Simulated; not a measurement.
A set of 12 reactions (isomerisation), with CCSD(T)/CBS values in kJ/mol:

```
                                          reaction      ΔE
                         `SC1C[SiH2]1` → `C[Si]SC`  -114.7
                               `BB1CN1` → `NB1BC1`   -75.2
               `O[SiH]1C[Se]C1` → `C[SiH2][Se]C=O`    98.3
                               `CCBCN` → `CC(C)BN`  -176.9
                      `CN[SiH](C)N` → `NCC[SiH2]N`   111.2
                               `SB1CO1` → `SC1BO1`   103.2
                    `CB1CN1[SiH3]` → `BN[SiH2]C=C`   -63.3
                        `N/C=C/C=O` → `NC1=C(O)C1`   209.4
                             `OC1=NCC1` → `COCC#N`    -1.1
  `C[Si@H](O)O[Si@@H](O)F` → `O[SiH](O)C[SiH](O)F`   107.7
`O[SiH]1C[CH2][AlH]1` → `[CH2]1O[SiH2][CH2][AlH]1`   -33.8
                               `CBCOC` → `BCC(C)O`   -13.2
```

Program: an electronic-structure code. Geometries: PBE0-D4/def2-TZVP. ΔE: electronic, gas phase. CCSD(T)/CBS is the MP2 limit (def2-TZVPP, def2-QZVPP) plus CCSD(T) − MP2 in def2-TZVPP, frozen cores. This one scheme is used for every species. Functionals use def2-TZVPP. B3LYP here is the variant with VWN-RPA as its local correlation; programs differ in this. For Se outer-core shells are correlated without core-valence functions, which leaves a few kJ/mol of doubt a bond. Scalar relativity is left out up to krypton. Each species was taken in one conformer, which may not be the lowest. Close contacts that the SMILES don't draw, and that count in the energies: Se···Si 2.66 Å in `O[SiH]1C[Se]C1`.

Give the mean, mean absolute and largest difference (level minus CCSD(T)/CBS, kJ/mol) for: r2SCAN-D4, B3LYP-D4, ωB97M-V, B2PLYP, r2SCAN, PBE0, HF/def2-TZVPP, MP2/def2-TZVPP, SCS-MP2/def2-TZVPP, MP2/def2-QZVPP, SCS-MP2/def2-QZVPP, HF/CBS(def2), MP2/CBS(def2), CCSD/CBS(def2). (Estimate.)

Computed: 
```tsv
level	mean	mean absolute	largest
r2SCAN-D4	3.2	8.9	-23.9
B3LYP-D4	0.2	8.5	-28.8
ωB97M-V	1.0	4.0	10.0
B2PLYP	0.3	6.7	-19.1
r2SCAN	3.3	8.9	-24.3
PBE0	4.5	9.8	27.7
HF/def2-TZVPP	2.5	16.3	31.0
MP2/def2-TZVPP	1.0	4.8	10.5
SCS-MP2/def2-TZVPP	0.1	4.3	-15.3
MP2/def2-QZVPP	1.3	4.8	11.3
SCS-MP2/def2-QZVPP	0.4	3.9	-11.8
HF/CBS(def2)	2.9	16.5	31.4
MP2/CBS(def2)	1.2	5.1	12.5
CCSD/CBS(def2)	1.0	1.9	5.2
```

The largest T1 diagnostic in the set is 0.016, for `SC1BO1` (customary mark 0.02).

CCSD(T)/CBS is a level of theory with its own doubt, and the functionals carry their triple-zeta basis error, so these figures describe this set and don't rank the functionals.

Wall times of runs on species here (7 to 15 atoms): PBE0-D4/def2-TZVPP single point (24 runs), 1.4 to 10 s each on 2 to 4 threads, plus one NVIDIA H100 GPU for 2 of the runs; B97M-V/def2-TZVPP single point (12 runs), 4 to 17 s each on 2 to 4 threads; CCSD(T)/def2-QZVPP single point (2 runs), 21 to 27 s each on one NVIDIA H100 GPU, with 2 threads; PBE0-D4/def2-TZVP vibrational analysis (12 runs), 62 s to 5.5 min each on 2 to 4 threads. They ran on various AMD EPYC, Arm Neoverse and Intel Xeon processors (where recorded). Some hosts and some GPUs were shared with other jobs. The program was a development build.
